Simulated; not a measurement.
Species: Si29H24(OCH3)12 nanodot, groups spread as far apart as possible (charge 0, multiplicity 1).

Calculation: PBE-D3(BJ)/def2-SVP. No frequencies were computed at this level.

Input:
```yaml
crystal:
  periodic: [false, false, false]
  atoms:
    - { symbol: Si, position_ang: [0.013788, 0.226511, 0.018107] }
    - { symbol: Si, position_ang: [-1.305255, -1.114393, 1.38115] }
    - { symbol: Si, position_ang: [-1.347618, 1.511027, -1.353604] }
    - { symbol: Si, position_ang: [1.394456, -1.144712, -1.366257] }
    - { symbol: Si, position_ang: [1.395761, 1.574188, 1.35121] }
    - { symbol: Si, position_ang: [-2.682432, -2.489467, 0.000149] }
    - { symbol: Si, position_ang: [-2.660774, 0.230741, -2.677962] }
    - { symbol: Si, position_ang: [-2.681244, 0.184804, 2.70344] }
    - { symbol: Si, position_ang: [-2.654734, 2.897226, -0.009733] }
    - { symbol: Si, position_ang: [0.016657, -2.483643, -2.705674] }
    - { symbol: Si, position_ang: [0.03784, -2.501039, 2.671958] }
    - { symbol: Si, position_ang: [0.037381, 2.913665, -2.71812] }
    - { symbol: Si, position_ang: [0.02623, 2.891136, 2.720447] }
    - { symbol: Si, position_ang: [2.747714, -2.494629, -0.023905] }
    - { symbol: Si, position_ang: [2.752166, 0.205239, -2.687751] }
    - { symbol: Si, position_ang: [2.688159, 0.21994, 2.712771] }
    - { symbol: Si, position_ang: [2.702022, 2.940634, -0.009022] }
    - { symbol: Si, position_ang: [-4.031067, -1.171372, -1.361752] }
    - { symbol: Si, position_ang: [-4.042386, 1.564456, 1.339075] }
    - { symbol: Si, position_ang: [-1.331706, -3.886489, -1.337932] }
    - { symbol: Si, position_ang: [-1.303213, -1.146548, -4.054735] }
    - { symbol: Si, position_ang: [-1.301873, 1.551301, 4.062293] }
    - { symbol: Si, position_ang: [-1.33817, 4.286702, 1.35424] }
    - { symbol: Si, position_ang: [1.374522, -3.898321, 1.333523] }
    - { symbol: Si, position_ang: [1.411352, -1.154473, 4.05251] }
    - { symbol: Si, position_ang: [1.379369, 1.557638, -4.073122] }
    - { symbol: Si, position_ang: [1.39736, 4.300515, -1.360607] }
    - { symbol: Si, position_ang: [4.107536, -1.110766, 1.361174] }
    - { symbol: Si, position_ang: [4.122284, 1.570383, -1.34489] }
    - { symbol: H, position_ang: [-4.887195, -1.984234, -2.215358] }
    - { symbol: H, position_ang: [-4.90251, -0.29953, -0.529607] }
    - { symbol: H, position_ang: [-4.900791, 0.726134, 0.546477] }
    - { symbol: H, position_ang: [-4.887522, 2.411219, 2.190209] }
    - { symbol: H, position_ang: [-2.150276, -4.744325, -2.184535] }
    - { symbol: H, position_ang: [-0.482463, -4.70256, -0.513872] }
    - { symbol: H, position_ang: [-2.174556, -2.002694, -4.938251] }
    - { symbol: H, position_ang: [-0.492876, -0.29396, -4.928148] }
    - { symbol: H, position_ang: [-2.161071, 2.408626, 4.94404] }
    - { symbol: H, position_ang: [-0.476251, 0.736961, 4.918369] }
    - { symbol: H, position_ang: [-2.155495, 5.122427, 2.179739] }
    - { symbol: H, position_ang: [-0.503053, 5.14325, 0.525585] }
    - { symbol: H, position_ang: [0.55484, -4.682201, 0.565106] }
    - { symbol: H, position_ang: [2.234948, -4.733714, 2.250299] }
    - { symbol: H, position_ang: [0.529495, -0.296413, 4.918806] }
    - { symbol: H, position_ang: [2.234854, -1.976463, 4.9213] }
    - { symbol: H, position_ang: [0.549909, 0.705557, -4.925236] }
    - { symbol: H, position_ang: [2.239454, 2.397617, -4.925111] }
    - { symbol: H, position_ang: [0.552447, 5.15038, -0.508462] }
    - { symbol: H, position_ang: [2.222122, 5.118768, -2.204666] }
    - { symbol: H, position_ang: [4.925643, -1.974044, 2.20503] }
    - { symbol: H, position_ang: [4.951882, -0.315958, 0.457727] }
    - { symbol: H, position_ang: [4.926979, 0.722137, -0.507672] }
    - { symbol: H, position_ang: [4.93288, 2.376938, -2.204192] }
    - { symbol: O, position_ang: [-3.715152, -3.527791, 1.009676] }
    - { symbol: C, position_ang: [-3.398546, -4.917673, 1.035503] }
    - { symbol: H, position_ang: [-3.522822, -5.383946, 0.037543] }
    - { symbol: H, position_ang: [-4.187071, -5.365002, 1.760434] }
    - { symbol: H, position_ang: [-2.430858, -5.117257, 1.485427] }
    - { symbol: O, position_ang: [3.760153, 3.934588, 1.014298] }
    - { symbol: C, position_ang: [4.800878, 3.343025, 1.765315] }
    - { symbol: H, position_ang: [4.405906, 2.603592, 2.434275] }
    - { symbol: H, position_ang: [5.341088, 4.084007, 2.321681] }
    - { symbol: H, position_ang: [5.529515, 2.855079, 1.141969] }
    - { symbol: O, position_ang: [-3.728118, 3.939412, -1.009577] }
    - { symbol: C, position_ang: [-4.898291, 4.531745, -0.439077] }
    - { symbol: H, position_ang: [-5.589172, 3.735103, -0.102198] }
    - { symbol: H, position_ang: [-5.397062, 5.092939, -1.243809] }
    - { symbol: H, position_ang: [-4.632892, 5.158563, 0.396679] }
    - { symbol: O, position_ang: [3.766865, -3.536023, -1.026981] }
    - { symbol: C, position_ang: [3.378391, -3.74812, -2.386872] }
    - { symbol: H, position_ang: [2.401727, -4.234416, -2.47151] }
    - { symbol: H, position_ang: [4.141173, -4.374184, -2.869782] }
    - { symbol: H, position_ang: [3.346408, -2.794183, -2.940616] }
    - { symbol: O, position_ang: [-3.688747, 1.179902, -3.75141] }
    - { symbol: C, position_ang: [-4.896303, 1.799449, -3.165068] }
    - { symbol: H, position_ang: [-5.56269, 1.020947, -2.817721] }
    - { symbol: H, position_ang: [-5.384817, 2.35888, -3.919272] }
    - { symbol: H, position_ang: [-4.614652, 2.478021, -2.336662] }
    - { symbol: O, position_ang: [-3.717444, -0.796454, 3.724252] }
    - { symbol: C, position_ang: [-3.426465, -2.223924, 3.770277] }
    - { symbol: H, position_ang: [-3.524428, -2.620031, 2.743201] }
    - { symbol: H, position_ang: [-4.125466, -2.696127, 4.446518] }
    - { symbol: H, position_ang: [-2.404248, -2.389086, 4.164676] }
    - { symbol: O, position_ang: [1.063573, -3.511532, -3.74065] }
    - { symbol: C, position_ang: [0.657983, -3.730844, -5.102536] }
    - { symbol: H, position_ang: [-0.306703, -4.240569, -5.120978] }
    - { symbol: H, position_ang: [1.376677, -4.395671, -5.581412] }
    - { symbol: H, position_ang: [0.604899, -2.795202, -5.677753] }
    - { symbol: O, position_ang: [-0.978726, -3.554402, 3.740309] }
    - { symbol: C, position_ang: [-0.748649, -4.94008, 3.760431] }
    - { symbol: H, position_ang: [-0.841517, -5.382835, 2.776796] }
    - { symbol: H, position_ang: [-1.429849, -5.342855, 4.41151] }
    - { symbol: H, position_ang: [0.258756, -5.113161, 4.175826] }
    - { symbol: O, position_ang: [-0.960558, 3.95347, -3.751225] }
    - { symbol: C, position_ang: [-2.172881, 4.509314, -3.189475] }
    - { symbol: H, position_ang: [-2.865389, 3.736659, -2.815379] }
    - { symbol: H, position_ang: [-2.68209, 5.104428, -3.943292] }
    - { symbol: H, position_ang: [-1.89507, 5.175577, -2.316719] }
    - { symbol: O, position_ang: [1.049104, 3.899527, 3.701761] }
    - { symbol: C, position_ang: [2.10032, 3.321642, 4.457366] }
    - { symbol: H, position_ang: [1.71343, 2.583155, 5.181031] }
    - { symbol: H, position_ang: [2.605331, 4.115352, 5.044744] }
    - { symbol: H, position_ang: [2.861004, 2.878218, 3.80033] }
    - { symbol: O, position_ang: [3.745896, -0.7893, -3.748409] }
    - { symbol: C, position_ang: [3.354819, -1.05918, -5.097758] }
    - { symbol: H, position_ang: [2.402642, -1.548962, -5.143583] }
    - { symbol: H, position_ang: [4.126699, -1.688757, -5.557792] }
    - { symbol: H, position_ang: [3.338414, -0.063654, -5.64597] }
    - { symbol: O, position_ang: [3.79283, 1.256032, 3.733522] }
    - { symbol: C, position_ang: [4.802275, 0.598002, 4.502524] }
    - { symbol: H, position_ang: [4.421147, -0.085155, 5.182712] }
    - { symbol: H, position_ang: [5.342537, 1.406994, 5.034256] }
    - { symbol: H, position_ang: [5.572266, 0.118167, 3.832956] }
basis:
  gaussian: { orbitals: def2-svp }
hamiltonian:
  xc: pbe
  dispersion: d3bj
relax:
  max_steps: 150
  f_tol: 0.02
scf:
  lower_state_search: "off"
```

Output:

```
[...]
these checks for a lower state are left out or cut short: stability, starts, cluster_reference, orbital_swaps, neighbouring_geometries, increment
12776 factors; their error is unknown
mean field evaluation 192: about -266195.7025 eV, gradient 3.9e0 eV
mean field -266194.71543211 eV, -9782.4753588714 hartree, gradient 4.6e-6 eV, S^2 0.000000; 0 other end points of the search recorded, 0 dependent functions left out
reference -266194.71555591 eV, -9782.4753634209 hartree; 317, 317 occupied and 841, 841 virtual orbitals, 12776 factors
relax step  23: F+E_penalty+E_count = -266202.16412185 eV  Δ(F+E_penalty+E_count) = -8.472e-4 eV  max|allowed force component| = 4.661e-2 eV/Å  Δτ_max = 0.0725 Å  (22 SCF iters, accepted)
these checks for a lower state are left out or cut short: stability, starts, cluster_reference, orbital_swaps, neighbouring_geometries, increment
12776 factors; their error is unknown
mean field -266194.71442908 eV, -9782.4753220109 hartree, gradient 4.6e-6 eV, S^2 0.000000; 0 other end points of the search recorded, 0 dependent functions left out
reference -266194.71455284 eV, -9782.4753265587 hartree; 317, 317 occupied and 841, 841 virtual orbitals, 12776 factors
relax step  24: F+E_penalty+E_count = -266202.16453231 eV  Δ(F+E_penalty+E_count) = -4.105e-4 eV  max|allowed force component| = 3.880e-2 eV/Å  Δτ_max = 0.0210 Å  (24 SCF iters, accepted)
these checks for a lower state are left out or cut short: stability, starts, cluster_reference, orbital_swaps, neighbouring_geometries, increment
12776 factors; their error is unknown
mean field -266194.71369676 eV, -9782.4752950987 hartree, gradient 4.5e-6 eV, S^2 0.000000; 0 other end points of the search recorded, 0 dependent functions left out
reference -266194.71382047 eV, -9782.4752996447 hartree; 317, 317 occupied and 841, 841 virtual orbitals, 12776 factors
relax step  25: F+E_penalty+E_count = -266202.16505437 eV  Δ(F+E_penalty+E_count) = -5.221e-4 eV  max|allowed force component| = 1.737e-2 eV/Å  Δτ_max = 0.0295 Å  (23 SCF iters, accepted)
Total energy: -266202.16517808 eV, -9782.7491319861 hartree
Atom 0 at     0.040068     0.171646    -0.091212 Å, force    -0.000235     0.000673     0.000591 eV/Å
Atom 1 at    -1.278702    -1.279948     1.230138 Å, force     0.001746     0.001457    -0.002387 eV/Å
Atom 2 at    -1.379730     1.579122    -1.357084 Å, force     0.000349    -0.000627     0.001912 eV/Å
Atom 3 at     1.420256    -1.067050    -1.562573 Å, force    -0.000941    -0.000143     0.002371 eV/Å
Atom 4 at     1.407629     1.523884     1.290221 Å, force     0.000945    -0.000060    -0.000080 eV/Å
Atom 5 at    -2.760941    -2.462359    -0.203104 Å, force    -0.002926    -0.001881     0.010331 eV/Å
Atom 6 at    -2.782640     0.348407    -2.813239 Å, force    -0.001833     0.004813    -0.002722 eV/Å
Atom 7 at    -2.437128    -0.021200     2.878925 Å, force    -0.006169    -0.008350     0.009766 eV/Å
Atom 8 at    -2.715332     2.756822     0.190954 Å, force     0.000173    -0.005556    -0.004692 eV/Å
Atom 9 at    -0.021457    -2.308132    -2.954647 Å, force     0.004862     0.000836    -0.003812 eV/Å
Atom 10 at     0.142803    -2.779306     2.348036 Å, force    -0.000917     0.001114    -0.001502 eV/Å
Atom 11 at    -0.061278     2.981702    -2.747014 Å, force    -0.000480    -0.002234    -0.000585 eV/Å
Atom 12 at     0.118152     2.849962     2.770515 Å, force     0.001611    -0.000649     0.000792 eV/Å
Atom 13 at     2.853739    -2.518774    -0.356751 Å, force    -0.000429    -0.001178    -0.002234 eV/Å
Atom 14 at     2.815103     0.401898    -2.801239 Å, force     0.006867    -0.003740     0.001855 eV/Å
Atom 15 at     2.779378     0.041999     2.508492 Å, force     0.000479     0.003776    -0.003510 eV/Å
Atom 16 at     2.658075     3.054337    -0.026112 Å, force    -0.002034    -0.000823    -0.000125 eV/Å
Atom 17 at    -4.140381    -1.144042    -1.581854 Å, force     0.000830    -0.001352     0.000377 eV/Å
Atom 18 at    -3.928279     1.386578     1.702328 Å, force     0.002865     0.001826     0.001735 eV/Å
Atom 19 at    -1.470259    -3.723310    -1.733288 Å, force    -0.001687    -0.001779    -0.000845 eV/Å
Atom 20 at    -1.538544    -1.035307    -4.248660 Å, force    -0.002362    -0.000969     0.001103 eV/Å
Atom 21 at    -1.162404     1.464345     4.188430 Å, force    -0.002185     0.001406     0.000227 eV/Å
Atom 22 at    -1.472924     4.156036     1.637106 Å, force    -0.003692     0.000122     0.001248 eV/Å
Atom 23 at     1.636961    -4.027326     1.003251 Å, force     0.003307     0.000917     0.001258 eV/Å
Atom 24 at     1.600344    -1.580866     3.771360 Å, force     0.003791    -0.000894     0.000530 eV/Å
Atom 25 at     1.458625     1.817151    -4.121834 Å, force     0.001743     0.001335    -0.001223 eV/Å
Atom 26 at     1.317110     4.383889    -1.435558 Å, force     0.001812    -0.000732    -0.001156 eV/Å
Atom 27 at     4.179212    -1.312588     1.164786 Å, force    -0.000938    -0.002478     0.001491 eV/Å
Atom 28 at     4.094018     1.881332    -1.490226 Å, force    -0.000973    -0.000375    -0.001678 eV/Å
Atom 29 at    -4.799847    -2.105590    -2.543298 Å, force    -0.001689    -0.000463     0.000168 eV/Å
Atom 30 at    -5.226963    -0.455591    -0.802438 Å, force     0.000646     0.000051    -0.001228 eV/Å
Atom 31 at    -5.028006     0.625483     1.011372 Å, force     0.000288     0.000366     0.000865 eV/Å
Atom 32 at    -4.584947     2.314593     2.700624 Å, force    -0.000162     0.000405     0.000189 eV/Å
Atom 33 at    -2.430911    -4.362071    -2.712733 Å, force     0.000164    -0.000461    -0.000541 eV/Å
Atom 34 at    -0.716149    -4.841551    -1.063803 Å, force    -0.000044    -0.000732    -0.000836 eV/Å
Atom 35 at    -2.511880    -2.004253    -4.881586 Å, force     0.000249    -0.000463    -0.000811 eV/Å
Atom 36 at    -0.871729    -0.264438    -5.353649 Å, force    -0.000371     0.000521     0.000474 eV/Å
Atom 37 at    -2.156681     2.322477     4.935884 Å, force    -0.000303    -0.000832     0.000049 eV/Å
Atom 38 at    -0.328928     0.736581     5.207233 Å, force     0.000624     0.000297    -0.000180 eV/Å
Atom 39 at    -2.414810     4.699517     2.687617 Å, force    -0.000305     0.000307     0.000029 eV/Å
Atom 40 at    -0.856661     5.325274     0.920449 Å, force     0.000923     0.000095    -0.000266 eV/Å
Atom 41 at     0.942122    -5.111267     0.222933 Å, force    -0.001131     0.000142     0.000669 eV/Å
Atom 42 at     2.625486    -4.706688     1.925675 Å, force     0.000361    -0.001349    -0.000401 eV/Å
Atom 43 at     0.874368    -0.991668     4.950702 Å, force    -0.000280    -0.000341     0.000018 eV/Å
Atom 44 at     2.632389    -2.544390     4.317757 Å, force     0.000310    -0.000010     0.000016 eV/Å
Atom 45 at     0.751044     1.084103    -5.228188 Å, force     0.000355    -0.000132     0.000496 eV/Å
Atom 46 at     2.340911     2.868214    -4.754254 Å, force    -0.000010     0.000361    -0.000621 eV/Å
Atom 47 at     0.551039     5.414530    -0.652977 Å, force    -0.000821     0.000023    -0.000287 eV/Å
Atom 48 at     2.265086     5.111497    -2.360177 Å, force     0.000108     0.000963     0.000267 eV/Å
Atom 49 at     4.845879    -2.325029     2.068661 Å, force     0.001062     0.000223     0.000277 eV/Å
Atom 50 at     5.259384    -0.529035     0.472518 Å, force    -0.000277    -0.000892    -0.000325 eV/Å
Atom 51 at     5.212305     1.172845    -0.776297 Å, force     0.000074     0.001098     0.000474 eV/Å
Atom 52 at     4.710020     2.870241    -2.452141 Å, force     0.000466    -0.000123    -0.000267 eV/Å
Atom 53 at    -3.834683    -3.466093     0.650912 Å, force     0.003481     0.001034    -0.008306 eV/Å
Atom 54 at    -3.454674    -4.729564     1.180068 Å, force     0.000653     0.001846    -0.002787 eV/Å
Atom 55 at    -3.190609    -5.447868     0.369837 Å, force    -0.000566    -0.000839     0.000075 eV/Å
Atom 56 at    -4.320755    -5.142502     1.736779 Å, force    -0.000030    -0.000398     0.001542 eV/Å
Atom 57 at    -2.589500    -4.648336     1.875209 Å, force    -0.000535     0.000798     0.000088 eV/Å
Atom 58 at     3.477127     4.165756     0.952691 Å, force    -0.000298     0.000622    -0.001020 eV/Å
Atom 59 at     4.558536     3.805661     1.798592 Å, force     0.005015    -0.004363     0.002836 eV/Å
Atom 60 at     4.302945     2.955608     2.470279 Å, force     0.000958     0.006075    -0.003286 eV/Å
Atom 61 at     4.815054     4.686454     2.422421 Å, force     0.000039    -0.004609    -0.001733 eV/Å
Atom 62 at     5.462502     3.521927     1.210237 Å, force    -0.005611     0.003459     0.002999 eV/Å
Atom 63 at    -3.812250     3.690848    -0.741878 Å, force    -0.003208     0.006867     0.007025 eV/Å
Atom 64 at    -4.721073     4.595942    -0.135458 Å, force     0.003509    -0.002323    -0.002352 eV/Å
Atom 65 at    -5.409981     4.083223     0.574536 Å, force     0.001029     0.001426    -0.001028 eV/Å
Atom 66 at    -5.329746     5.063883    -0.935972 Å, force     0.000214     0.000207    -0.000788 eV/Å
Atom 67 at    -4.193716     5.403960     0.422105 Å, force    -0.001219    -0.001859    -0.001078 eV/Å
Atom 68 at     3.956708    -3.308452    -1.368511 Å, force    -0.003500    -0.004077    -0.006632 eV/Å
Atom 69 at     3.609245    -4.405461    -2.202231 Å, force     0.011964     0.010132     0.008777 eV/Å
Atom 70 at     3.335276    -5.303886    -1.601670 Å, force    -0.003624    -0.004067    -0.002695 eV/Å
Atom 71 at     4.495421    -4.659984    -2.819066 Å, force    -0.000991    -0.001950     0.004335 eV/Å
Atom 72 at     2.760948    -4.161515    -2.878900 Å, force    -0.005466    -0.000972    -0.002392 eV/Å
Atom 73 at    -3.681567     1.359101    -3.831441 Å, force     0.002151    -0.004433     0.001368 eV/Å
Atom 74 at    -4.881694     2.009720    -3.438364 Å, force    -0.005174     0.001256     0.002631 eV/Å
Atom 75 at    -5.685695     1.276369    -3.194602 Å, force     0.004517     0.003265    -0.002174 eV/Å
Atom 76 at    -5.228688     2.629520    -4.290536 Å, force     0.000611    -0.001998     0.004094 eV/Å
Atom 77 at    -4.725386     2.667093    -2.554839 Å, force     0.000206    -0.002369    -0.004764 eV/Å
Atom 78 at    -3.212158    -0.999357     4.019575 Å, force    -0.001237     0.002749    -0.017372 eV/Å
Atom 79 at    -3.924710    -2.187372     3.698640 Å, force     0.012372     0.006708     0.005968 eV/Å
Atom 80 at    -4.502828    -2.106515     2.751815 Å, force    -0.004646     0.004041     0.000049 eV/Å
Atom 81 at    -4.630647    -2.401184     4.527597 Å, force    -0.000701    -0.004821     0.000009 eV/Å
Atom 82 at    -3.217834    -3.039350     3.597420 Å, force    -0.002238    -0.000889     0.003354 eV/Å
Atom 83 at     0.983258    -3.255513    -3.974098 Å, force    -0.009860     0.002558     0.001492 eV/Å
Atom 84 at     0.442809    -4.097883    -4.979471 Å, force    -0.002233    -0.002152    -0.001756 eV/Å
Atom 85 at    -0.216340    -4.888194    -4.551771 Å, force     0.004403     0.005065    -0.002570 eV/Å
Atom 86 at     1.284749    -4.591875    -5.506297 Å, force    -0.003480     0.000172     0.001040 eV/Å
Atom 87 at    -0.151597    -3.524985    -5.728258 Å, force     0.005082    -0.002593     0.004896 eV/Å
Atom 88 at    -0.891557    -3.806311     3.247058 Å, force     0.000554    -0.000760    -0.000063 eV/Å
Atom 89 at    -0.384164    -4.717031     4.208455 Å, force    -0.001282     0.000085     0.000623 eV/Å
Atom 90 at     0.315117    -5.457662     3.756176 Å, force     0.000740    -0.000900    -0.001990 eV/Å
Atom 91 at    -1.239478    -5.267896     4.649996 Å, force    -0.000154     0.000353    -0.000083 eV/Å
Atom 92 at     0.155309    -4.193326     5.030841 Å, force     0.001655    -0.000420     0.001465 eV/Å
Atom 93 at    -1.037991     3.827081    -3.840214 Å, force    -0.000690     0.002507     0.005748 eV/Å
Atom 94 at    -2.014623     4.773270    -3.432819 Å, force     0.002169    -0.000035    -0.003911 eV/Å
Atom 95 at    -2.689571     4.371542    -2.644253 Å, force    -0.001224    -0.001696     0.000112 eV/Å
Atom 96 at    -2.625627     5.040680    -4.319138 Å, force     0.000659     0.000256     0.001930 eV/Å
Atom 97 at    -1.543489     5.704725    -3.040945 Å, force     0.000230    -0.000189    -0.001734 eV/Å
Atom 98 at     1.078502     3.953584     3.621433 Å, force    -0.002067     0.002330    -0.000099 eV/Å
Atom 99 at     1.892325     3.594482     4.728680 Å, force     0.000101    -0.001912     0.002292 eV/Å
Atom 100 at     1.277751     3.267954     5.599982 Å, force     0.001937     0.001480    -0.002799 eV/Å
Atom 101 at     2.471434     4.490619     5.032615 Å, force    -0.001895    -0.003858    -0.001876 eV/Å
Atom 102 at     2.603081     2.776723     4.475979 Å, force    -0.000590     0.001902     0.000401 eV/Å
Atom 103 at     3.958127    -0.458541    -3.706183 Å, force    -0.010628     0.000647    -0.006061 eV/Å
Atom 104 at     3.613385    -1.284611    -4.808567 Å, force     0.001950     0.006649     0.006267 eV/Å
Atom 105 at     2.848128    -2.046471    -4.539448 Å, force     0.001478     0.001044    -0.000789 eV/Å
Atom 106 at     4.531931    -1.805763    -5.147780 Å, force    -0.001260     0.000002     0.000176 eV/Å
Atom 107 at     3.218801    -0.685478    -5.662385 Å, force     0.003440    -0.003272     0.002641 eV/Å
Atom 108 at     3.725786     1.011405     3.561065 Å, force    -0.001490    -0.001357    -0.000045 eV/Å
Atom 109 at     4.707517     0.449640     4.416664 Å, force     0.001046    -0.000510     0.000976 eV/Å
Atom 110 at     4.266338    -0.276574     5.137518 Å, force    -0.000164     0.000322    -0.000085 eV/Å
Atom 111 at     5.176150     1.272937     4.993539 Å, force     0.000029     0.000041    -0.000181 eV/Å
Atom 112 at     5.505926    -0.077251     3.845221 Å, force     0.000055     0.000210    -0.000024 eV/Å
Dipole moment:    -0.150631    -0.667701     0.345669 e Å
Checks for a lower state left out: stability, starts, cluster_reference, orbital_swaps, neighbouring_geometries, increment
```

Cost: very roughly 2.6 core-hours.
